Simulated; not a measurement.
A set of 12 reactions (substitution), with CCSD(T)/CBS values in kJ/mol:

```tsv
reaction	ΔE
`BNC(C)=O` + H₂S → `BNC(=O)S` + CH₄	-5.7
`O[SiH2]CC[SiH3]` + CH₃OH → `COC[SiH2]O` + `C[SiH3]`	39.9
`O=C(O)CS` + CH₃OH → `COCS` + `O=CO`	44.3
`OCB(O)O` + `NCS` → `NCSCO` + `OBO`	26.5
`CO[SiH](Cl)SC` + `OC1NCS1` → `CN1CSC1O` + `CO[SiH](S)Cl`	-18.2
`CC(C)(C)O[Si]O` + `[CH3][GeH]([NH2])[F]` → `[CH3][GeH]([F])[NH]C(C)(C)C` + `O[Si]O`	-11.4
`COC=N` + `FB(Cl)[SeH]` → `C[Se]B(F)Cl` + `N=CO`	-45.8
`CCCCF` + `NBO` → `NBOCCF` + `CC`	48.4
`FC[O][SnH3]` + `OCS` → `FCOCS` + `[OH][SnH3]`	-2.9
`C[Si@H]1C[C@H]1Cl` + H–F → `C[Si@H]1C[C@H]1F` + HCl	42.0
`CN[SiH2]C=O` + `[OH][Mo]([OH])([F])([F])([F])[Cl]` → `C[O][Mo]([OH])([F])([F])([F])[Cl]` + `N[SiH2]C=O`	-37.1
`CN[SiH2]C=O` + `[OH][GeH3]` → `O=C[O][GeH3]` + `CN[SiH3]`	-60.6
```

Gas-phase electronic energies from the program, PBE0-D4/def2-TZVP geometries. CBS: MP2 limit from def2 TZ/QZ plus the TZ coupled-cluster correction, frozen cores. This one scheme is used for every species. DFT in def2-TZVPP. B3LYP here is the variant with VWN-RPA as its local correlation; programs differ in this. Elements past krypton have def2 core potentials. For Ge, Mo, Se, Sn outer-core shells are correlated without core-valence functions, which leaves a few kJ/mol of doubt a bond. Scalar relativity is left out up to krypton. Each species was taken in one conformer, which may not be the lowest.

(1) Give the mean, mean absolute and largest difference (level minus CCSD(T)/CBS, kJ/mol) for: PBE-D4, PBE0-D4, B3LYP-D4, ωB97X-V, B2PLYP, r2SCAN, PBE0, B3LYP, SCS-MP2/def2-TZVPP, CCSD/def2-TZVPP, HF/def2-QZVPP, HF/CBS(def2), MP2/CBS(def2), CCSD/CBS(def2). (Estimate.)

The largest T1 diagnostic in the set is 0.025, for `[OH][Mo]([OH])([F])([F])([F])[Cl]` (customary mark 0.02).

CCSD(T)/CBS is a level of theory with its own doubt, and the functionals carry their triple-zeta basis error, so these figures describe this set and don't rank the functionals.

## Answers

(1) The program gave:
| level | mean | mean absolute | largest |
| --- | --- | --- | --- |
| PBE-D4 | -4.2 | 6.7 | -15.8 |
| PBE0-D4 | -1.7 | 4.1 | -9.1 |
| B3LYP-D4 | -3.1 | 6.2 | -13.0 |
| ωB97X-V | -2.2 | 5.2 | -14.6 |
| B2PLYP | -3.3 | 5.3 | -11.7 |
| r2SCAN | -4.4 | 7.2 | -15.2 |
| PBE0 | -1.8 | 5.3 | -11.9 |
| B3LYP | -3.4 | 8.2 | -21.1 |
| SCS-MP2/def2-TZVPP | -2.3 | 2.4 | -5.6 |
| CCSD/def2-TZVPP | -0.7 | 3.7 | -9.2 |
| HF/def2-QZVPP | -0.2 | 10.1 | -22.4 |
| HF/CBS(def2) | -0.1 | 10.1 | -22.4 |
| MP2/CBS(def2) | -0.4 | 5.0 | 13.6 |
| CCSD/CBS(def2) | 1.3 | 1.9 | 5.0 |

Wall times of runs on species here (2 to 22 atoms): PBE-D4/def2-TZVPP single point (46 runs), 0.2 to 16 s each on 2 to 6 threads, plus one NVIDIA H100 GPU for 7 of the runs; wB97X-V/def2-TZVPP single point (46 runs), 0.4 to 19 s each on 2 to 6 threads, plus one NVIDIA H100 GPU for 7 of the runs; PBE0-D4/def2-TZVP relaxation (46 runs), 0.6 s to 4.3 min each on 2 to 6 threads, plus one NVIDIA H100 GPU for 8 of the runs; PBE0-D4/def2-TZVP vibrational analysis (32 runs), 1.2 s to 3.5 min each on 2 to 4 threads, plus one NVIDIA H100 GPU for 3 of the runs. They ran on various AMD EPYC, Arm Neoverse and Intel Xeon processors (where recorded). Some hosts and some GPUs were shared with other jobs. The program was a development build.
